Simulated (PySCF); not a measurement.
C₃H₉N, charge +1, doublet, at a GFN2-xTB geometry (a state made from the parent by changing its charge; the spin is typed, not shown lowest).

Input for PySCF:
```python
from pyscf import gto, scf, dft, solvent

mol = gto.M(
    atom='''
C    -1.877669   -0.040266    0.297318
C    -0.542835   -0.432298   -0.289495
N     0.537586    0.316146    0.196699
C     1.873667    0.151837   -0.206099
H    -2.115883    0.999595    0.077992
H    -2.665165   -0.660944   -0.120075
H    -1.887477   -0.165342    1.379133
H    -0.348541   -1.509140   -0.118688
H    -0.569239   -0.362995   -1.394042
H     0.340922    1.029966    0.891711
H     2.277048    1.091903   -0.608857
H     1.970745   -0.636194   -0.951424
H     2.515509   -0.075509    0.657008
''',
    basis='6-31g*',
    charge=1,
    spin=1,
    verbose=4,
)

mf = dft.UKS(mol)
mf.xc = 'pbe'
mf.kernel()
```

Task: What is the computed nuclear repulsion energy (PBE/6-31G* run with PySCF)?

Result: 134.1523 Eh

Task: What total energy does PBE/6-31G* give?

Result: -173.939193 Ha

Task: Estimate the number of basis functions that PBE/6-31G* returns for this input.

Result: 74

Task: What is the computed <S^2> (PBE/6-31G*)?

Result: 0.753

Task: Estimate the HOMO energy that PBE/6-31G* returns for this input.

Result: -12.46 eV

These values belong to the state on which the SCF converged, which isn't shown to be the lowest.
